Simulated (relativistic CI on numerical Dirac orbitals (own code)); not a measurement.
**No⁴⁺ (5f12) in a crystal field**

Calculated by Dirac-Coulomb-Breit CI, KLI orbitals optimised for each configuration, model QED (radiative potential, 1s self-energy scaled to tabulated hydrogen-like ionisation energies), valence Slater integrals scaled by 0.7, one configuration in a parametric crystal field (own radial code).

Field parameters in Wybourne normalisation; cubic f-shell fields have B⁴₄ = √(5/14) B⁴₀ and B⁶₄ = −√(7/2) B⁶₀. The field is a parameter set, without covalency.

S is read from ⟨S²⟩ = S(S + 1).

Levels (cm⁻¹, degeneracy): 0 (1), 708 (3), 1192 (3), 1385 (1), 2844 (2), 2846 (3), 3852 (3), 5609 (2), 5738 (3), 5843 (1), 13249 (2), 15394 (3).

Which field gives this pattern?
A. Oh, B40 = 3470, B60 = 390 cm⁻¹
B. Oh, B40 = 6590, B60 = 2280 cm⁻¹
C. Oh, B40 = -6810, B60 = 580 cm⁻¹
D. Oh, B40 = 9170, B60 = 2140 cm⁻¹

B. Oh, B40 = 6590, B60 = 2280 cm⁻¹, ground level with S = 0.96.
